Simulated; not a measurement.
Reactions of C2H10N2Si (`CN(C)N[SiH3]`).

Program: an electronic-structure code. Geometries: PBE0-D4/def2-TZVP. ΔE: electronic, gas phase. CBS: MP2 limit from def2 TZ/QZ plus the TZ coupled-cluster correction, frozen cores. This one scheme is used for every species. DFT in def2-TZVPP. One conformer a species, not always the lowest.

```tsv
reaction	MP2/CBS(def2) (eV)	PBE-D4 (eV)	CCSD(T)/CBS(def2) (eV)
`CN(C)N[SiH3]` + `NC=O` → `NC(=O)[SiH3]` + `CN(C)N`	0.70	0.54	0.64
`CN(C)N[SiH3]` + `CS[Si]O` → `CS[Si]O[SiH3]` + `CN(C)N`	-0.46	-0.42	-0.49
`CN(C)N[SiH3]` → `CNC(N)[SiH3]`	-0.20	-0.25	-0.21
`CN(C)N[SiH3]` → `CN[SiH2]CN`	-1.30	-1.17	-1.25
```

Largest T1 diagnostic: 0.016, for `NC(=O)[SiH3]`.

Wall-clock times of runs on species here: PBE0-D4/def2-TZVP vibrational analysis (3 runs), 7 s to 2.1 min each. They ran on 2 to 4 threads of various AMD EPYC, Arm Neoverse and Intel Xeon processors. Shared hosts; development build.
